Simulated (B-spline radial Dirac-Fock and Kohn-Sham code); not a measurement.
Model: relaxed Dirac-Fock hole states (ΔSCF) with Breit and QED corrections and a finite nucleus. Program: a radial B-spline solver. Free neutral atoms.

Task: Order these X-ray lines by photon energy, lowest first.
A. I Lβ3
B. Ba Lℓ
C. At Mζ1
D. Sn Lβ1
E. Ra Mα2
F. In Lℓ

Result: C (2023.9 eV), E (2820.7 eV), F (2902.0 eV), D (3663.8 eV), B (3952.1 eV), A (4317.2 eV).

Values without a named source are computed, but for edge energies of neutral atoms, which are taken from tables.
